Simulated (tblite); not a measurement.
Give a GFN2-xTB geometry of `C#C[C@H]([SiH3])CC[SiH2]` [radical]. (Doublet state.)

```
atom  x, y, z in Å
C1    -0.8366    2.4238    0.8124
C2    -0.7673    1.4277    0.1506
C3    -0.6917    0.1997   -0.6039
Si4   -2.4546   -0.4883   -0.9007
C5     0.2129   -0.8113    0.1086
C6     1.6601   -0.3303    0.1733
Si7    2.4559   -0.1397   -1.5403
H8    -0.8895    3.3039    1.3805
H9    -0.2268    0.4304   -1.5758
H10   -2.3272   -1.6900   -1.7301
H11   -3.0674   -0.8273    0.3846
H12   -3.2483    0.5277   -1.5906
H13   -0.1662   -0.9788    1.1212
H14    0.1695   -1.7674   -0.4212
H15    2.2442   -1.0415    0.7667
H16    1.6909    0.6219    0.7077
H17    2.4905   -1.3966   -2.2836
H18    3.7428    0.5423   -1.5004
```

Orientation and origin are arbitrary. Atoms count from 1 in this order. Si4 (silicon bonded to C and 3 H) is tetrahedral (angles from 107.6° to 110.5°). Of the pairs four or more bonds apart, Si7···H9 is among the closest relative to their van der Waals radii: 2.74 Å, 83 % of the sum of Bondi's values. Si7 (silicon bonded to C and 2 H) is pyramidal (angles 113.3°, 113.1° and 112.5°, sum 338.9°, 0.43 Å off the plane of its three neighbours). The C–C distances run from 1.198 Å (C1≡C2, drawn triple) to 1.532 Å (C3–C5, drawn single), a spread of 0.334 Å.

Bonds between heavy atoms (Å): C1≡C2 1.198, C2–C3 1.443, C3–Si4 1.915, C3–C5 1.532, C5–C6 1.526, C6–Si7 1.899.

Computed geometry: GFN2-xTB, gas phase. This method treats the open shell by occupation alone, without spin polarisation.

Point group: C1 (no symmetry element, even within 0.4 Å). Its GFN2-xTB frequencies are all real (lowest 43 cm⁻¹). Torsions: C2–C3–C5–C6 -65°, C3–C5–C6–Si7 -63°, C5–C6–Si7–H -60° and 170°. 3 starts were optimised and ended at 0.00, 0.26 and 0.26 kcal/mol (GFN2-xTB); the lowest of these is shown.

One conformer stands for the species.

Wall times with 18 atoms in the input: GFN2-xTB harmonic vibrations run, 0.73 s; GFN2-xTB geometry optimisation, 1.1 s. They ran on one thread of Arm Neoverse V1. This isn't a like-for-like benchmark. The hosts were shared with other jobs.
